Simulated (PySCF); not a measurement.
# Exercise with solution: oscillator strength and radiative lifetime

Al2(mu-F)2(Br)4 (Al2Br4F2), SMILES [F][Al]([Br])[Br].[F][Al]([Br])[Br] (of the two monomers; the molecule is their bridged dimer), neutral, multiplicity 1.

Geometry: B3LYP-D3(BJ)/def2-SVP. The isomer is the one that the SMILES or the coordinates give; other isomers of the formula were not compared.

TDA-PBE/def2-SVPD (PySCF) puts the first singlet state with f over 0.02 at 5.78 eV (vertical), with the transition dipole (0.000, 0.000, -0.782) in atomic units.

Task: Find the oscillator strength, the wavelength and the radiative lifetime that this transition would have in vacuum if emission retraced absorption.

Result: 
|μ|² = 0.6115 au, so |μ| = 1.99 D. ΔE = 5.78/27.211 = 0.2124 hartree. f = (2/3) ΔE |μ|² = 0.087 (the program prints 0.087).
λ = 1239.84/5.78 = 215 nm; ν = 46619 cm⁻¹.
Einstein's coefficient A = 0.6670 ν² f s⁻¹ (ν in cm⁻¹) = 1.3e8 s⁻¹, so τ = 1/A = 8.0 ns. This state is S5; the lower singlets have f = 0.000, 0.014, 0.000, 0.000. The figure is the radiative limit of this one transition; relaxation, internal conversion, crossing to triplets and a medium change what is measured.
